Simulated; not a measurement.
Two isomers of C2H6BN: A = `CC1BN1`, B = `BC(C)=N`.

Calculated with an electronic-structure code (gas phase, PBE0-D4/def2-TZVP geometries, no zero-point term in ΔE). CCSD(T)/CBS is the MP2 limit (def2-TZVPP, def2-QZVPP) plus CCSD(T) − MP2 in def2-TZVPP, frozen cores. DFT in def2-TZVPP. Each species was taken in one conformer, which may not be the lowest.

**Question.** Which is lower in electronic energy at CCSD(T)/CBS, and by how much? (Best estimate.)

**Answer.** Computed: A, by 11.6 kcal/mol.

**Question.** Give E(B) − E(A) in kcal/mol with r2SCAN-D4, CCSD(T)/def2-TZVPP, MP2/def2-TZVPP, PBE-D4, CCSD/def2-TZVPP, B2PLYP, BLYP-D4. (An estimate is asked.)

**Answer.** The program gave: r2SCAN-D4 12.6, CCSD(T)/def2-TZVPP 10.5, MP2/def2-TZVPP 13.5, PBE-D4 13.3, CCSD/def2-TZVPP 10.7, B2PLYP 10.8, BLYP-D4 8.0. None reverses the order clearly.

**Question.** Does the order hold for the free energy at 298.15 K (harmonic terms from PBE0-D4)? (Estimate.)

**Answer.** The program gave: Yes: G(B) − G(A) = +9.1 kcal/mol, for one conformer each.

Largest T1 diagnostic: 0.015.

From r2SCAN to r2SCAN0 (25 % exact exchange), in def2-TZVPP and without D4, E(B) − E(A) moves by +2.0 kcal/mol. At CCSD(T), def2-SVP lies +2.2 kcal/mol from the extrapolated value and def2-TZVPP −1.1 kcal/mol.

Wall times of runs on species here (10 atoms): BLYP-D4/def2-TZVPP single point (2 runs), 2.3 to 2.6 s each; CCSD(T)/def2-SVP single point (2 runs), 3.1 to 4.4 s each; MP2/def2-QZVPP single point (2 runs), 25 to 38 s each; PBE0-D4/def2-TZVP vibrational analysis (2 runs), 2.2 to 2.3 min each. They ran on 2 threads of Arm Neoverse V1. The hosts were shared with other jobs. The program was a development build.
